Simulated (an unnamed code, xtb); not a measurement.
# C2H4Ga: which of two structures lies lower

Structure X is a doublet given by its coordinates and structure Y is `C[CH][Ga]`, a doublet. Both are isolated molecules in the gas phase, relaxed with PBE0-D3(BJ)/def2-SVP.

X (Å):

```xyz
7

C    -1.9339   -1.0934    2.0522
C    -0.9151   -0.1474    1.8993
Ga    0.1095   -2.2661    2.0241
H    -2.3713   -1.3025    3.0333
H    -2.4928   -1.4699    1.1900
H    -0.6470    0.2434    0.9129
H    -0.5257    0.4106    2.7563
```

Close contacts (Å): C1–C2 1.40, C1–Ga3 2.36, C2–Ga3 2.36, C1–H4 1.09, C1–H5 1.09, C2–H6 1.09, C2–H7 1.09.

Y (Å):

```yaml
atoms:
  - { symbol: C, position_ang: [-1.8927, -0.9521, 2.1813] }
  - { symbol: C, position_ang: [-0.5689, -0.6489, 1.5635] }
  - { symbol: Ga, position_ang: [1.2283, -0.7054, 2.4720] }
  - { symbol: H, position_ang: [-2.4064, -1.7799, 1.6552] }
  - { symbol: H, position_ang: [-2.5818, -0.0885, 2.1094] }
  - { symbol: H, position_ang: [-1.8294, -1.2315, 3.2463] }
  - { symbol: H, position_ang: [-0.6450, -0.3708, 0.4967] }
```

Estimate E(Y) − E(X) at the level CCSD(T)/def2-SVP + ΔMP2/def2-TZVPP.

Calculated at CCSD(T)/def2-SVP + ΔMP2/def2-TZVPP: E(Y) − E(X) = +11.4 kcal/mol, so structure X lies lower.

How the difference moves with the method:

```tsv
level	geometry	E(Y) − E(X) (kcal/mol)	departure from the last row (kcal/mol)	job, with rough time for the two
GFN2-xTB	GFN2-xTB	+9.1	−2.4	optimisation
HF/STO-3G	GFN2-xTB	−17.8	−29.2	single point, 5.2 s
r2SCAN-D4/def2-SVP	GFN2-xTB	+7.4	−4.1	single point, 4.4 s
PBE0-D3(BJ)/def2-SVP	PBE0-D3(BJ)/def2-SVP	+10.0	−1.5	optimisation, 36 s
HF/def2-SVP	PBE0-D3(BJ)/def2-SVP	−3.9	−15.3	part of the CCSD(T) run
MP2/def2-SVP	PBE0-D3(BJ)/def2-SVP	+9.8	−1.6	part of the CCSD(T) run
CCSD(T)/def2-SVP	PBE0-D3(BJ)/def2-SVP	+7.7	−3.8	single point
CCSD(T)/def2-SVP + ΔMP2/def2-TZVPP	PBE0-D3(BJ)/def2-SVP	+11.4		single point, 47 s
```

HF/STO-3G, HF/def2-SVP put the two in the other order. The largest departure from CCSD(T)/def2-SVP + ΔMP2/def2-TZVPP is that of HF/STO-3G, 29.2 kcal/mol. The last row adds to CCSD(T) the change of the MP2 difference between the two basis sets, here +3.8 kcal/mol, a large step that makes the value less sure.

With harmonic frequencies from PBE0-D3(BJ)/def2-SVP (ideal gas, rigid rotor, one conformer each, 298.15 K, 1 atm): on the last row, ΔE + ΔZPE = +11.0, ΔH = +11.2, ΔG = +10.4 kcal/mol.

Open shells are spin-unrestricted, with notable spin contamination under HF/STO-3G. The correlated steps freeze 11 core orbitals; the filled d shell of Ga is correlated, in a basis made for valence electrons. Programs: unnamed code, xtb 6.7.1; the last row on 1 thread of Intel(R) Xeon(R) 6975P-C (Granite Rapids) on a shared host.
